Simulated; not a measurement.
Q: Coherent X-ray form factor from a spherical all-electron density. Calculated with a radial shooting solver on a logarithmic mesh with Libxc functionals: Dirac Kohn-Sham, PBEsol, spin-unpolarised, spherical densities, point nucleus.

sin(theta)/lambda (1/angstrom),f0 (electrons)
0.05,101.739
0.1,98.433
0.15,94.033
0.2,89.250
0.25,84.419
0.3,79.689
0.4,70.900
0.5,63.371
0.6,57.147
0.8,47.748
1,41.014
1.25,34.724
1.5,29.715
2,21.918

The species is in the configuration that NIST lists as its ground one. Which atom or ion scatters so?

A: The rutherfordium ion Rf+, [Rn] 5f14 6d1 7s2. Extrapolating in s^2 from the first two rows gives f0(0) = 102.8, near the electron count 103; among species with that count, the fall with angle is slower the higher Z, and the table is that of Z = 104; from so few rows the species is fixed only to a neighbour or two.

Run time: the run behind this took 0.25 s of wall time on one thread (processor not recorded).
